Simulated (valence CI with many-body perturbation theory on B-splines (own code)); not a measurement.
# E1 transitions of Ac83+

Computed by relativistic CI+MBPT: four valence electrons over a frozen Dirac-Fock core [He], radial functions for each j: 11 s, 11 p, 10 d, 8 f, 5 g, 2 h, with the one-electron correlation potential Σ1, the two-electron term Σ2, the three-electron term Σ3, Breit, model QED; selected CI, second order for the rest, scaled by the run's own slope (own B-spline code, finite nucleus).

No measured spectrum was set against this ion. As an estimate, large intervals hold to a few tenths of a per cent, small ones and those within an open d or f shell to about a per cent. Among the levels kept, up to 1000 cm⁻¹ of a level comes from second order outside the variational space, and about a tenth of that is noise between levels of different J, which matters for small intervals.

Lines 51 to 100 of 561 in falling wavelength, among levels below 190840 × 10³ cm⁻¹, chosen from the strongest by gf and those to the six lowest levels. Wavelengths and rates use the calculated energies. Electric multipoles are in the length gauge, E1 and E2 with the static RPA response of the core. Weak lines are less certain than strong ones. Lines between different terms over intervals too small for the method are left out, as are lines whose strength nearly cancels. The highest levels of a list are the least certain.

Levels are named by their leading jj configuration (3d3/2^4 stands for four electrons in 3d with j = 3/2), which in mixed levels can hold well under half, so a name can repeat and another be missing. Letters in brackets count levels of one name in rising energy.

```
λ vac (nm)                           Upper                           Lower   A (s⁻¹)  log gf  Branch %
     3.232          (2s 2p1/2^2 4p3/2) J=2          (2s^2 2p1/2 4p3/2) J=1  1.07e+11   -1.08       0.1
     3.218  (2s 2p1/2 2p3/2 3d5/2) J=1 [a]  (2s 2p1/2 2p3/2 3p3/2) J=1 [a]  1.39e+11   -1.19       0.0
     3.187       (2p1/2^2 2p3/2 3d5/2) J=1       (2p1/2^2 2p3/2 3p3/2) J=1  1.60e+11   -1.14       0.0
     3.161          (2s 2p1/2^2 3p3/2) J=2          (2s^2 2p1/2 3p3/2) J=1  1.07e+11   -1.09       0.0
     3.125          (2s^2 2p3/2 3d5/2) J=1          (2s^2 2p3/2 3p3/2) J=1  1.53e+11   -1.17       0.0
     3.108       (2p1/2^2 2p3/2 3p3/2) J=3  (2s 2p1/2 2p3/2 3p3/2) J=2 [c]  1.02e+11   -0.99       0.0
     3.107          (2s 2p1/2^2 2p3/2) J=2          (2s^2 2p1/2 2p3/2) J=2  2.48e+10   -1.75      44.9
     2.979          (2s 2p1/2^2 2p3/2) J=2          (2s^2 2p1/2 2p3/2) J=1  2.99e+10   -1.70      54.2
     2.765          (2s^2 2p1/2 4d3/2) J=1          (2s^2 2p1/2 4p1/2) J=0  1.21e+12   -0.38       0.1
     2.720          (2s 2p1/2^2 4d3/2) J=1          (2s 2p1/2^2 4p1/2) J=1  6.46e+11   -0.67       0.1
     2.716          (2s 2p1/2^2 4d3/2) J=1          (2s 2p1/2^2 4p1/2) J=0  1.27e+12   -0.38       0.3
     2.708          (2s^2 2p1/2 4d3/2) J=2          (2s^2 2p1/2 4p1/2) J=1  1.90e+12    0.02       0.4
     2.708          (2s 2p1/2^2 4d3/2) J=2          (2s 2p1/2^2 4p1/2) J=1  1.84e+12    0.00       0.4
     2.680          (2s 2p1/2^2 4p3/2) J=1             (2s 2p1/2^2 4s) J=0  1.55e+12   -0.30       0.2
     2.642          (2s^2 2p1/2 4d3/2) J=1          (2s^2 2p1/2 4p1/2) J=1  7.24e+11   -0.64       0.0
     2.618          (2s^2 2p1/2 4p3/2) J=2             (2s^2 2p1/2 4s) J=1  2.45e+12    0.10       1.9
     2.618          (2s^2 2p1/2 4p3/2) J=1             (2s^2 2p1/2 4s) J=1  8.57e+11   -0.58       0.7
     2.606          (2s^2 2p1/2 4p3/2) J=1             (2s^2 2p1/2 4s) J=0  1.68e+12   -0.29       1.3
     2.600          (2s 2p1/2^2 4p3/2) J=2             (2s 2p1/2^2 4s) J=1  2.37e+12    0.08       1.9
     2.584          (2s 2p1/2^2 4p3/2) J=1             (2s 2p1/2^2 4s) J=1  8.60e+11   -0.59       0.1
     2.535      (2s 2p1/2 2p3/2^2) J=1 [a]              (2s^2 2p3/2^2) J=2  4.93e+10   -1.85       0.0
     2.506      (2s 2p1/2 2p3/2^2) J=2 [b]              (2s^2 2p3/2^2) J=2  3.77e+10   -1.75       0.0
     2.477       (2p1/2^2 2p3/2 3d3/2) J=3      (2s 2p1/2 2p3/2 3d3/2) J=4  1.13e+11   -1.14       0.0
     2.460       (2p1/2^2 2p3/2 3d5/2) J=4      (2s 2p1/2 2p3/2 3d5/2) J=5  1.15e+11   -1.03       0.1
     2.460       (2p1/2^2 2p3/2 3d5/2) J=3  (2s 2p1/2 2p3/2 3d5/2) J=4 [b]  9.00e+10   -1.24       0.0
     2.442       (2p1/2^2 2p3/2 3p1/2) J=2      (2s 2p1/2 2p3/2 3p1/2) J=3  1.30e+11   -1.24       0.0
     2.417          (2s 2p1/2^2 2p3/2) J=1          (2s^2 2p1/2 2p3/2) J=2  9.00e+10   -1.63       0.1
     2.339          (2s 2p1/2^2 2p3/2) J=1          (2s^2 2p1/2 2p3/2) J=1  1.96e+10   -2.32       0.0
     2.191           (2p1/2^2 2p3/2^2) J=2          (2s 2p1/2 2p3/2^2) J=3  1.69e+11   -1.22       0.1
     1.187  (2s 2p1/2 2p3/2 3p3/2) J=3 [b]     (2s 2p1/2 2p3/2 3s) J=2 [c]  4.57e+11   -1.17       0.0
     1.163  (2s 2p1/2 2p3/2 3d3/2) J=3 [b]  (2s 2p1/2 2p3/2 3p1/2) J=2 [b]  2.84e+12   -0.40       0.1
     1.163  (2s 2p1/2 2p3/2 3d5/2) J=3 [c]          (2p1/2^2 2p3/2 3s) J=2  6.51e+11   -1.03       0.1
     1.159  (2s 2p1/2 2p3/2 3d3/2) J=2 [d]  (2s 2p1/2 2p3/2 3p1/2) J=1 [c]  3.80e+12   -0.42       0.1
     1.159  (2s 2p1/2 2p3/2 3d3/2) J=1 [d]  (2s 2p1/2 2p3/2 3p1/2) J=1 [c]  3.15e+12   -0.72       0.1
     1.158          (2s^2 2p3/2 3d5/2) J=3     (2s 2p1/2 2p3/2 3s) J=2 [c]  4.91e+11   -1.16       0.0
     1.156          (2s^2 2p1/2 3d3/2) J=1          (2s^2 2p1/2 3p1/2) J=0  3.72e+12   -0.65       0.1
     1.153  (2s 2p1/2 2p3/2 3d3/2) J=2 [b]  (2s 2p1/2 2p3/2 3p1/2) J=2 [b]  3.91e+12   -0.41       0.1
     1.147  (2s 2p1/2 2p3/2 3d3/2) J=3 [a]      (2s 2p1/2 2p3/2 3p1/2) J=3  5.26e+11   -1.14       0.0
     1.146  (2s 2p1/2 2p3/2 3d3/2) J=0 [b]  (2s 2p1/2 2p3/2 3p1/2) J=1 [c]  3.80e+12   -1.13       0.1
     1.139  (2s 2p1/2 2p3/2 3d3/2) J=1 [b]  (2s 2p1/2 2p3/2 3p1/2) J=2 [b]  5.09e+12   -0.53       0.1
     1.139  (2s 2p1/2 2p3/2 3p3/2) J=2 [a]     (2s 2p1/2 2p3/2 3s) J=2 [b]  9.91e+11   -1.02       0.2
     1.129          (2s^2 2p3/2 3d3/2) J=2          (2s^2 2p3/2 3p1/2) J=2  2.94e+12   -0.55       0.1
     1.129          (2s^2 2p3/2 3d3/2) J=2          (2s^2 2p3/2 3p1/2) J=1  3.01e+12   -0.54       0.1
     1.127       (2p1/2^2 2p3/2 3d3/2) J=2       (2p1/2^2 2p3/2 3p1/2) J=2  3.00e+12   -0.54       0.6
     1.127       (2p1/2^2 2p3/2 3d3/2) J=2       (2p1/2^2 2p3/2 3p1/2) J=1  3.07e+12   -0.53       0.6
     1.126  (2s 2p1/2 2p3/2 3d3/2) J=2 [a]  (2s 2p1/2 2p3/2 3p1/2) J=2 [a]  2.95e+12   -0.55       0.3
     1.125          (2s 2p1/2^2 3d3/2) J=1          (2s 2p1/2^2 3p1/2) J=0  4.13e+12   -0.63       0.8
     1.124          (2s^2 2p1/2 3d5/2) J=2             (2s 2p1/2^2 3s) J=1  8.85e+11   -1.08       0.0
     1.123          (2s 2p1/2^2 3d3/2) J=1          (2s 2p1/2^2 3p1/2) J=1  2.14e+12   -0.92       0.4
     1.120  (2s 2p1/2 2p3/2 3d3/2) J=1 [a]  (2s 2p1/2 2p3/2 3p1/2) J=2 [a]  1.05e+12   -1.23       0.1
```

(1) How does gf follow from A for the line at 2.191 nm?

## Answers

(1) gf = 1.4992 × (2J+1)_upper × A / σ², with σ = 4563114 cm⁻¹ and 2J+1 = 5: gf = 0.0607.

Cost: the calculation behind this needed 88 s on one thread of Arm Neoverse V2. The host was shared, so the time is rough.
